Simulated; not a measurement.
A geometry relaxed with B3LYP-D3(BJ)/def2-SVP, charge 0, multiplicity 1:

```xyz
18

N     -1.0173    -0.0716    -0.0714
H     -1.2690     1.9083    -0.7479
H     -2.3347    -1.6556    -0.6116
H      3.0556    -1.6610     0.8554
H     -2.4912    -1.1008     1.0709
H     -1.0791    -2.0737     0.5829
H      1.5523    -2.0410     1.7520
H     -2.6066     1.3057     0.2655
C     -1.8629     1.0118    -0.5078
H     -2.4487     0.7514    -1.4170
C     -1.7543    -1.2673     0.2543
H      2.8708     2.1149    -0.3346
C      1.9655    -1.7701     0.7688
In     1.0367     0.0741     0.0735
H      1.7413    -2.5834     0.0622
H      1.5794     2.2091    -1.5711
C      1.7879     2.0359    -0.5044
H      1.2740     2.8134     0.0804
```

Write the SMILES of this molecule.

`C[N](C)[In]([CH3])[CH3]`
